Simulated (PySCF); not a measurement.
PySCF input for C₄H₄OSe, SMILES O=C1C(C[Se]1)=C, CAM-B3LYP/def2-TZVP. Geometry optimised at PBE0-D3(BJ)/def2-SVP. The structure was generated by enumeration, and PubChem lists no compound with its InChIKey, so it may never have been made.

```python
import numpy as np
from pyscf import gto, scf, dft, lo
from pyscf.data import radii
from pyscf.prop.polarizability import rks as pol

mol = gto.M(
    atom='''
    C     0.57671874   -2.61159840   -0.00000000
    C     0.43571192   -1.28528941   -0.00000000
    C     1.44417976   -0.16018698   -0.00000000
    Se    0.02848064    1.21281080   -0.00000000
    C    -0.85690800   -0.54355383    0.00000000
    O    -1.99526010   -0.88313128    0.00000000
    H     1.55997385   -3.08931282   -0.00000000
    H    -0.31157116   -3.24900583    0.00000000
    H     2.07356094   -0.11421330    0.89991214
    H     2.07356094   -0.11421330   -0.89991214
    ''',
    basis='def2-TZVP',
    charge=0,
    spin=0,
    symmetry=True,
    max_memory=1600,
    verbose=4,
)
mf = dft.RKS(mol, xc='cam-b3lyp').density_fit(auxbasis='def2-universal-jkfit')
mf.grids.level = 3
mf.conv_tol = 1e-10
mf.max_cycle = 100
mf.kernel()
mf.analyze()

# [left out here: the lines that compute and print the populations, bond orders and multipoles]
```

Output:

```
PySCF version 2.14.0

[INPUT] verbose = 4
[INPUT] num. atoms = 10
[INPUT] num. electrons = 70
[INPUT] charge = 0
[INPUT] spin (= nelec alpha-beta = 2S) = 0
[INPUT] symmetry True subgroup None
[INPUT] Mole.unit = angstrom
[INPUT] Symbol           X                Y                Z      unit          X                Y                Z       unit  Magmom
[INPUT]  1 C      0.576718740000  -2.611598400000   0.000000000000 AA    1.089840469504  -4.935205723352   0.000000000000 Bohr   0.0
[INPUT]  2 C      0.435711920000  -1.285289410000   0.000000000000 AA    0.823376198008  -2.428844975704   0.000000000000 Bohr   0.0
[INPUT]  3 C      1.444179760000  -0.160186980000   0.000000000000 AA    2.729104221040  -0.302709520921   0.000000000000 Bohr   0.0
[INPUT]  4 Se     0.028480640000   1.212810800000   0.000000000000 AA    0.053820609452   2.291880252915   0.000000000000 Bohr   0.0
[INPUT]  5 C     -0.856908000000  -0.543553830000   0.000000000000 AA   -1.619321433949  -1.027167872658   0.000000000000 Bohr   0.0
[INPUT]  6 O     -1.995260100000  -0.883131280000   0.000000000000 AA   -3.770495136272  -1.668876251237   0.000000000000 Bohr   0.0
[INPUT]  7 H      1.559973850000  -3.089312820000   0.000000000000 AA    2.947923337983  -5.837955142908   0.000000000000 Bohr   0.0
[INPUT]  8 H     -0.311571160000  -3.249005830000   0.000000000000 AA   -0.588784160713  -6.139731195815   0.000000000000 Bohr   0.0
[INPUT]  9 H      2.073560940000  -0.114213300000   0.899912140000 AA    3.918462279196  -0.215831856783   1.700587480771 Bohr   0.0
[INPUT] 10 H      2.073560940000  -0.114213300000  -0.899912140000 AA    3.918462279196  -0.215831856783  -1.700587480771 Bohr   0.0

nuclear repulsion = 392.55630275263
point group symmetry = Cs
symmetry origin: [ 1.34980429e-09 -2.69960910e-10  0.00000000e+00]
symmetry axis x: [ 1.00000000e+00 -1.12038118e-09  1.84353167e-19]
symmetry axis y: [-1.12038118e-09 -1.00000000e+00 -6.59538761e-20]
symmetry axis z: [ 1.98264727e-19 -6.59538503e-20  1.00000000e+00]
num. orbitals of irrep A' = 153
num. orbitals of irrep A" = 74
number of shells = 87
number of NR pGTOs = 365
number of NR cGTOs = 227
basis = def2-TZVP
ecp = {}


[settings echo left out]
init E= -2631.71324142236
HOMO (A") = -0.281506935097687  LUMO (A") = -0.112898135302963  gap/eV = 4.58808
cycle= 1 E= -2631.53132185535  delta_E= 0.182  |g|= 0.868  |ddm|= 2.82
HOMO (A') = -0.214590228177286  LUMO (A") = -0.0371715067716956  gap/eV = 4.82781
cycle= 2 E= -2631.1917931017  delta_E= 0.34  |g|= 1.63  |ddm|= 2.05
HOMO (A") = -0.291350523048714  LUMO (A") = -0.039078429839746  gap/eV = 6.86467
cycle= 3 E= -2631.66882768285  delta_E= -0.477  |g|= 0.105  |ddm|= 1.48
HOMO (A") = -0.309070115187757  LUMO (A") = -0.0360975670507093  gap/eV = 7.42796
cycle= 4 E= -2631.67094163122  delta_E= -0.00211  |g|= 0.0453  |ddm|= 0.149
HOMO (A") = -0.306345561973479  LUMO (A") = -0.0373750598323959  gap/eV = 7.31906
cycle= 5 E= -2631.67140838972  delta_E= -0.000467  |g|= 0.0181  |ddm|= 0.0588
HOMO (A") = -0.306176379944409  LUMO (A") = -0.0353525562982391  gap/eV = 7.36949
cycle= 6 E= -2631.67148703747  delta_E= -7.86e-05  |g|= 0.00484  |ddm|= 0.0166
HOMO (A") = -0.305883074382251  LUMO (A") = -0.0355398620794087  gap/eV = 7.35641
cycle= 7 E= -2631.67149722054  delta_E= -1.02e-05  |g|= 0.00241  |ddm|= 0.0105
HOMO (A") = -0.306011668387178  LUMO (A") = -0.0354452450992291  gap/eV = 7.36249
cycle= 8 E= -2631.67149991503  delta_E= -2.69e-06  |g|= 0.000839  |ddm|= 0.00404
HOMO (A") = -0.306075936725563  LUMO (A") = -0.0354370686225813  gap/eV = 7.36446
cycle= 9 E= -2631.67150040301  delta_E= -4.88e-07  |g|= 0.000318  |ddm|= 0.00233
HOMO (A") = -0.306030469227063  LUMO (A") = -0.0354303925568615  gap/eV = 7.36340
cycle= 10 E= -2631.671500453  delta_E= -5e-08  |g|= 0.000107  |ddm|= 0.000631
HOMO (A") = -0.306038263454467  LUMO (A") = -0.0354245252902619  gap/eV = 7.36377
cycle= 11 E= -2631.67150045961  delta_E= -6.62e-09  |g|= 2.14e-05  |ddm|= 0.000272
HOMO (A") = -0.306038783164681  LUMO (A") = -0.0354281240747447  gap/eV = 7.36369
cycle= 12 E= -2631.67150045986  delta_E= -2.48e-10  |g|= 9.04e-06  |ddm|= 5.79e-05
HOMO (A") = -0.306037650151158  LUMO (A") = -0.0354269307605293  gap/eV = 7.36369
cycle= 13 E= -2631.67150045989  delta_E= -3.27e-11  |g|= 2.47e-06  |ddm|= 2.15e-05
HOMO (A") = -0.306038042821342  LUMO (A") = -0.0354272332484484  gap/eV = 7.36370
Extra cycle  E= -2631.67150045989  delta_E= 3.18e-12  |g|= 2.45e-06  |ddm|= 7.33e-06
converged SCF energy = -2631.67150045989
**** SCF Summaries ****
Total Energy =                       -2631.671500459890922
Nuclear Repulsion Energy =             392.556302752630188
One-electron Energy =                -4435.603877496686437
Two-electron Energy =                 1411.376074284165497
Two-electron Coulomb Energy =         1530.296570236307389
DFT Exchange-Correlation Energy =     -118.920495952141849
HOMO-LUMO gap [eV] =                     7.363695200472719
Wave-function symmetry = A'
[...]
pop of  1 C 4f+2          0.00013
pop of  1 C 4f+3          0.00031
pop of  2 C 1s            1.99989
pop of  2 C 2s            1.05326
pop of  2 C 3s            0.00242
pop of  2 C 4s            0.00173
pop of  2 C 5s            0.00012
pop of  2 C 2px           1.06107
pop of  2 C 2py           0.99962
pop of  2 C 2pz           1.15373
pop of  2 C 3px           0.00293
pop of  2 C 3py           0.00221
pop of  2 C 3pz           0.00187
pop of  2 C 4px           0.00053
pop of  2 C 4py           0.00077
pop of  2 C 4pz           0.00045
pop of  2 C 3dxy          0.00233
pop of  2 C 3dyz          0.00103
pop of  2 C 3dz^2         0.00237
pop of  2 C 3dxz          0.00161
pop of  2 C 3dx2-y2       0.00060
pop of  2 C 4dxy          0.00016
pop of  2 C 4dyz          0.00004
pop of  2 C 4dz^2         0.00021
pop of  2 C 4dxz          0.00041
pop of  2 C 4dx2-y2       0.00031
pop of  2 C 4f-3          0.00008
pop of  2 C 4f-2          0.00003
pop of  2 C 4f-1          0.00003
pop of  2 C 4f+0          0.00002
pop of  2 C 4f+1          0.00141
pop of  2 C 4f+2          0.00017
pop of  2 C 4f+3          0.00040
pop of  3 Se 1s           1.99997
pop of  3 Se 2s           1.99962
pop of  3 Se 3s           1.99869
pop of  3 Se 4s           1.80148
pop of  3 Se 5s           0.00273
pop of  3 Se 6s           0.00158
pop of  3 Se 2px          1.99998
pop of  3 Se 2py          1.99998
pop of  3 Se 2pz          1.99999
pop of  3 Se 3px          1.99973
pop of  3 Se 3py          1.99976
pop of  3 Se 3pz          1.99981
pop of  3 Se 4px          0.96937
pop of  3 Se 4py          1.27653
pop of  3 Se 4pz          1.83303
pop of  3 Se 5px          0.00793
pop of  3 Se 5py          0.00302
pop of  3 Se 5pz          0.00202
pop of  3 Se 6px          0.00098
pop of  3 Se 6py          0.00083
pop of  3 Se 6pz          0.00023
pop of  3 Se 3dxy         1.99979
pop of  3 Se 3dyz         1.99986
pop of  3 Se 3dz^2        1.99986
pop of  3 Se 3dxz         1.99987
pop of  3 Se 3dx2-y2      1.99982
pop of  3 Se 4dxy         0.00751
pop of  3 Se 4dyz         0.00309
pop of  3 Se 4dz^2        0.00351
pop of  3 Se 4dxz         0.00050
pop of  3 Se 4dx2-y2      0.00208
pop of  3 Se 5dxy         0.00056
pop of  3 Se 5dyz         0.00025
pop of  3 Se 5dz^2        0.00021
pop of  3 Se 5dxz         0.00012
pop of  3 Se 5dx2-y2      0.00067
pop of  3 Se 6dxy         0.00011
pop of  3 Se 6dyz         0.00002
pop of  3 Se 6dz^2        0.00007
pop of  3 Se 6dxz         0.00000
pop of  3 Se 6dx2-y2      0.00003
pop of  3 Se 4f-3         0.00012
pop of  3 Se 4f-2         0.00002
pop of  3 Se 4f-1         0.00052
pop of  3 Se 4f+0         0.00036
pop of  3 Se 4f+1         0.00014
pop of  3 Se 4f+2         0.00013
pop of  3 Se 4f+3         0.00018
pop of  4 C 1s            1.99990
pop of  4 C 2s            0.98235
pop of  4 C 3s            0.01024
pop of  4 C 4s            0.00150
pop of  4 C 5s            0.00027
pop of  4 C 2px           0.91658
pop of  4 C 2py           0.97063
pop of  4 C 2pz           0.78956
pop of  4 C 3px           0.01420
pop of  4 C 3py           0.00581
pop of  4 C 3pz           0.00130
pop of  4 C 4px           0.00149
pop of  4 C 4py           0.00128
pop of  4 C 4pz           0.00024
pop of  4 C 3dxy          0.00513
pop of  4 C 3dyz          0.00206
pop of  4 C 3dz^2         0.00193
pop of  4 C 3dxz          0.00381
pop of  4 C 3dx2-y2       0.00343
pop of  4 C 4dxy          0.00070
pop of  4 C 4dyz          0.00014
pop of  4 C 4dz^2         0.00033
pop of  4 C 4dxz          0.00039
pop of  4 C 4dx2-y2       0.00075
pop of  4 C 4f-3          0.00100
pop of  4 C 4f-2          0.00009
pop of  4 C 4f-1          0.00044
pop of  4 C 4f+0          0.00056
pop of  4 C 4f+1          0.00108
pop of  4 C 4f+2          0.00019
pop of  4 C 4f+3          0.00098
pop of  5 O 1s            1.99994
pop of  5 O 2s            1.66271
pop of  5 O 3s            0.00980
pop of  5 O 4s            0.00062
pop of  5 O 5s            0.00006
pop of  5 O 2px           1.53484
pop of  5 O 2py           1.74033
pop of  5 O 2pz           1.39899
pop of  5 O 3px           0.00235
pop of  5 O 3py           0.00642
pop of  5 O 3pz           0.00184
pop of  5 O 4px           0.00024
pop of  5 O 4py           0.00019
pop of  5 O 4pz           0.00010
pop of  5 O 3dxy          0.00410
pop of  5 O 3dyz          0.00028
pop of  5 O 3dz^2         0.00251
pop of  5 O 3dxz          0.00314
pop of  5 O 3dx2-y2       0.00614
pop of  5 O 4dxy          0.00021
pop of  5 O 4dyz          0.00001
pop of  5 O 4dz^2         0.00018
pop of  5 O 4dxz          0.00007
pop of  5 O 4dx2-y2       0.00038
pop of  5 O 4f-3          0.00042
pop of  5 O 4f-2          0.00004
pop of  5 O 4f-1          0.00003
pop of  5 O 4f+0          0.00005
pop of  5 O 4f+1          0.00027
pop of  5 O 4f+2          0.00010
pop of  5 O 4f+3          0.00035
pop of  6 H 1s            0.85811
pop of  6 H 2s            0.00508
pop of  6 H 3s            0.00269
pop of  6 H 2px           0.00068
pop of  6 H 2py           0.00024
pop of  6 H 2pz           0.00014
pop of  7 H 1s            0.84516
pop of  7 H 2s            0.00576
pop of  7 H 3s            0.00296
pop of  7 H 2px           0.00061
pop of  7 H 2py           0.00033
pop of  7 H 2pz           0.00014
pop of  8 H 1s            0.86101
pop of  8 H 2s            0.00435
pop of  8 H 3s            0.00270
pop of  8 H 2px           0.00027
pop of  8 H 2py           0.00015
pop of  8 H 2pz           0.00054
pop of  9 H 1s            0.86101
pop of  9 H 2s            0.00435
pop of  9 H 3s            0.00270
pop of  9 H 2px           0.00027
pop of  9 H 2py           0.00015
pop of  9 H 2pz           0.00054
 [note: PySCF takes these on meta-Lowdin orbitals]
 ** Mulliken atomic charges  **
charge of    0C =     -0.21083
charge of    1C =     -0.02574
charge of    2C =     -0.29180
charge of    3Se =      0.08334
charge of    4C =      0.28166
charge of    5O =     -0.37670
charge of    6H =      0.13307
charge of    7H =      0.14504
charge of    8H =      0.13098
charge of    9H =      0.13098
Dipole moment(X, Y, Z, Debye):  3.40665, -1.19873,  0.00000
Mulliken charges [-0.2413 -0.0096 -0.2654  0.0451  0.0988 -0.2251  0.1453  0.1622  0.1451
  0.1451] spin [0. 0. 0. 0. 0. 0. 0. 0. 0. 0.]
lowdin charges [-0.1149 -0.2373 -0.3448  0.4658 -0.4653  0.1543  0.1347  0.1442  0.1317
  0.1317] spin [0. 0. 0. 0. 0. 0. 0. 0. 0. 0.]
meta_lowdin charges [-0.2108 -0.0257 -0.2918  0.0833  0.2817 -0.3767  0.1331  0.145   0.131
  0.131 ] spin [0. 0. 0. 0. 0. 0. 0. 0. 0. 0.]
IAO charges [-0.2642 -0.0369 -0.3694  0.1154  0.2793 -0.3825  0.162   0.1748  0.1607
  0.1607] spin [0. 0. 0. 0. 0. 0. 0. 0. 0. 0.]
bond order C1-C2: Mayer 1.741, Wiberg (Lowdin) 2.034
bond order C1-C3: Mayer -0.002, Wiberg (Lowdin) 0.185
bond order C2-C3: Mayer 0.978, Wiberg (Lowdin) 1.176
bond order C2-Se4: Mayer -0.014, Wiberg (Lowdin) 0.307
bond order C3-Se4: Mayer 1.049, Wiberg (Lowdin) 1.289
bond order C1-C5: Mayer 0.014, Wiberg (Lowdin) 0.224
bond order C2-C5: Mayer 0.971, Wiberg (Lowdin) 1.154
bond order C3-C5: Mayer -0.027, Wiberg (Lowdin) 0.259
bond order Se4-C5: Mayer 1.149, Wiberg (Lowdin) 1.355
bond order C2-O6: Mayer -0.050, Wiberg (Lowdin) 0.149
bond order Se4-O6: Mayer 0.124, Wiberg (Lowdin) 0.204
bond order C5-O6: Mayer 2.107, Wiberg (Lowdin) 2.762
bond order C1-H7: Mayer 0.965, Wiberg (Lowdin) 0.884
bond order C2-H7: Mayer -0.009, Wiberg (Lowdin) 0.117
bond order C1-H8: Mayer 0.954, Wiberg (Lowdin) 0.874
bond order C2-H8: Mayer 0.002, Wiberg (Lowdin) 0.121
bond order C3-H9: Mayer 0.950, Wiberg (Lowdin) 0.882
bond order C3-H10: Mayer 0.950, Wiberg (Lowdin) 0.882
dipole / D [ 3.4067 -1.1987  0.    ] traceless quadrupole (Buckingham) / D A [[-2.9444 -5.066   0.    ]
 [-5.066   5.1426 -0.    ]
 [ 0.     -0.     -2.1983]]
ESP charges [-0.3356 -0.0487 -0.2299 -0.1067  0.4332 -0.3874  0.189   0.1843  0.1508
  0.1508]
Isotropic polarizability 75.254249485
Polarizability anisotropy 49.8351281493
```

The calculation finished and met its thresholds.
